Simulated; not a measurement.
C₁₄H₁₈F₆MnO₆⁻, that is Mn(dme)(tfac)2 with one electron more. The state is a quintet with charge -1. Geometry PBE-D4/def2-SVP, that of the neutral sextet; atoms count from 1.

```xyz
45

Mn   -0.3021   -0.4207   -0.0483
O    -1.4722   -2.1884   -0.9006
C    -2.5704   -2.7666   -0.1959
C    -1.7097   -1.9244   -2.2916
C    -2.4303   -0.5898   -2.4574
O    -1.7297    0.4213   -1.7327
C    -1.1398    1.4609   -2.5198
H    -2.7555   -3.8023   -0.5570
H    -3.5008   -2.1674   -0.3074
H    -2.2939   -2.7713    0.8732
H    -0.7061   -1.8755   -2.7570
H    -2.2919   -2.7552   -2.7498
H    -2.5053   -0.3348   -3.5367
H    -3.4667   -0.6410   -2.0543
H    -1.9206    1.9957   -3.1040
H    -0.3550    1.0612   -3.1960
H    -0.6707    2.1601   -1.8030
O     1.4183   -0.8341    1.0947
C     2.5977   -0.4765    0.7866
C     3.5487   -0.1922    1.9270
C     3.0544   -0.2875   -0.5562
C     2.2191   -0.4107   -1.6707
C     2.8126   -0.2119   -3.0766
F     2.6294   -1.3256   -3.8234
F     4.1333    0.0692   -3.0732
F     2.1806    0.8071   -3.7156
O     0.9690   -0.6746   -1.6943
H     3.3420   -0.8791    2.7697
H     3.3481    0.8411    2.2836
H     4.6125   -0.2542    1.6299
H     4.1046   -0.0184   -0.7220
O    -1.5191   -0.5515    1.6367
C    -1.3852    0.1627    2.6848
C    -1.9834   -0.3962    3.9575
C    -0.7064    1.4133    2.7355
C    -0.0886    2.0189    1.6284
C     0.7054    3.3210    1.8549
F     2.0375    3.0597    1.7691
F     0.4822    3.8862    3.0634
F     0.4105    4.2351    0.9099
O    -0.0454    1.6084    0.4263
H    -1.4207   -1.3091    4.2460
H    -3.0284   -0.7134    3.7663
H    -1.9606    0.3185    4.8005
H    -0.6475    1.9322    3.6998
```

Single mean-field runs in def2-TZVP are fitted with def2-universal-jkfit. The charge -1 quintet is spin-contaminated (final ⟨S²⟩ up to 6.91, 6.00 for a pure state). The highest occupied level of the charge -1 quintet lies above zero (up to 0.89 eV). Its loss leaves the charge 0 sextet, which lies 0.46 eV higher (vertical, at PBE0-D4/def2-TZVP), but this difference is unsure: the quintet itself is doubtful (⟨S²⟩ 6.91, where a pure state has 6.00).

**Question.** Estimate the Mulliken populations of the heavy atoms from the PBE0/def2-TZVP orbitals of the program.

**Answer.** 
| atom | charge (e) | spin (α − β) | d electrons |
| --- | --- | --- | --- |
| Mn1 | 0.85 | 4.84 | 5.36 |
| O2 | -0.27 | -0.01 | – |
| C3 | -0.22 | 0.01 | – |
| C4 | -0.04 | 0.01 | – |
| C5 | -0.07 | 0.00 | – |
| O6 | -0.25 | -0.01 | – |
| C7 | -0.24 | 0.00 | – |
| O18 | -0.50 | -0.03 | – |
| C19 | 0.38 | -0.17 | – |
| C20 | -0.40 | 0.02 | – |
| C21 | -0.44 | 0.10 | – |
| C22 | 0.27 | -0.18 | – |
| C23 | 0.43 | -0.01 | – |
| F24 | -0.18 | 0.00 | – |
| F25 | -0.18 | 0.00 | – |
| F26 | -0.18 | 0.00 | – |
| O27 | -0.57 | -0.05 | – |
| O32 | -0.56 | -0.05 | – |
| C33 | 0.41 | -0.23 | – |
| C34 | -0.41 | 0.02 | – |
| C35 | -0.44 | 0.14 | – |
| C36 | 0.26 | -0.25 | – |
| C37 | 0.42 | -0.01 | – |
| F38 | -0.18 | -0.01 | – |
| F39 | -0.19 | 0.00 | – |
| F40 | -0.18 | 0.00 | – |
| O41 | -0.56 | -0.06 | – |
Mulliken values and Mayer orders depend strongly on the basis.

**Question.** Where does the spin sit?

**Answer.** Summed by element: Mn 4.84, O -0.21, C -0.56, H -0.06, F -0.01, of 4 unpaired in all. Largest on single atoms: Mn1 4.84, C36 -0.25, C33 -0.23.

**Question.** And the Mayer bond orders between bonded heavy atoms (over 0.3)?

**Answer.** Mn1–O18 0.36 (2.11 Å); Mn1–O27 0.33 (2.10 Å); Mn1–O32 0.39 (2.08 Å); Mn1–O41 0.37 (2.10 Å); O2–C3 0.95 (1.43 Å); O2–C4 0.92 (1.44 Å); C4–C5 1.04 (1.53 Å); C5–O6 0.97 (1.43 Å); O6–C7 0.92 (1.43 Å); O18–C19 1.48 (1.27 Å); C19–C20 0.98 (1.51 Å); C19–C21 1.25 (1.43 Å); C21–C22 1.41 (1.40 Å); C22–C23 1.06 (1.54 Å); C22–O27 1.32 (1.28 Å); C23–F24 1.12 (1.35 Å); C23–F25 1.12 (1.35 Å); C23–F26 1.12 (1.36 Å); O32–C33 1.35 (1.28 Å); C33–C34 0.97 (1.51 Å); C33–C35 1.33 (1.42 Å); C35–C36 1.36 (1.41 Å); C36–C37 1.07 (1.54 Å); C36–O41 1.31 (1.27 Å); C37–F38 1.12 (1.36 Å); C37–F39 1.11 (1.35 Å); C37–F40 1.14 (1.35 Å).
